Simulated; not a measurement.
Consider the ligand exchange at a B–O bond: `CB(O)O` + NH₃ → `CB(N)O` + H₂O.

Program: an electronic-structure code. Geometries: PBE0-D4/def2-TZVP. ΔE: electronic, gas phase. CBS: def2 TZ/QZ extrapolation, frozen cores. DFT in def2-TZVPP. One conformer a species, not always the lowest.

`CB(O)O`:

Z-matrix (Å, degrees):
```
C
B 1 1.566
H 1 1.091 2 111.9
H 1 1.096 2 109.3 3 118.3
H 1 1.091 2 112.0 3 -123.3
O 2 1.370 1 118.5 3 -29.5
O 2 1.370 1 118.5 3 151.5
H 6 0.960 2 115.6 1 -178.2
H 7 0.960 2 115.6 1 178.2
```

NH₃:

```xyz
4

N     0.193   -0.075   -0.191
H     0.379    0.845    0.188
H    -0.739   -0.050   -0.587
H     0.166   -0.719    0.590
```

`CB(N)O`:

```xyz
10

C     0.686   -0.330   -0.932
B    -0.122   -0.007    0.385
N    -1.176    0.920    0.405
O     0.172   -0.624    1.583
H     0.614   -1.393   -1.184
H     0.343    0.235   -1.801
H     1.751   -0.112   -0.801
H    -1.692    1.127    1.242
H    -1.475    1.427   -0.407
H     0.898   -1.244    1.510
```

H₂O:

Cartesian coordinates in Å:
```
O -0.041 0.231 -0.311
H -0.562 0.238 0.495
H 0.603 -0.469 -0.185
```

| level | ΔE (eV) |
| --- | --- |
| BLYP | 0.20 |
| HF/def2-SVP | 0.26 |

Problem. What does CCSD(T)/CBS give? (Estimate.)

Solution. The program gave: +0.14 eV. The listed levels differ from it by 0.06, 0.12 eV.

Largest T1 diagnostic among the species: 0.012.

In def2-TZVPP, CCSD(T) changes the Hartree–Fock value by −0.05 eV (the triples alone add −0.00 eV) and MP2 changes it by −0.07 eV. Leaving LDA and LC-ωPBE aside and taking each functional with its dispersion term where it has one, the values, not all of them listed here, spread over 0.10 eV, from revPBE-D4 to B97M-V. LDA lies −0.04 eV from PBE without D4.

CCSD(T)/CBS has its own doubt, a few kJ/mol and more with outer-core shells, so smaller differences from it don't rank the levels.

Wall times of runs on species here (3 to 10 atoms): revPBE-D4/def2-TZVPP single point (4 runs), 0.2 to 2.3 s each on 2 threads; CCSD(T)/def2-SVP single point (4 runs), 0.15 to 4.1 s each on 2 threads; CCSD(T)/def2-TZVPP single point (4 runs), 0.3 to 37 s each on 2 threads, plus one NVIDIA H100 GPU for 2 of the runs; PBE0-D4/def2-TZVP vibrational analysis (4 runs), 0.8 s to 3.3 min each on 2 threads. The processor was AMD EPYC 7R13 (where recorded). Some hosts and some GPUs were shared, and the program was a development build.
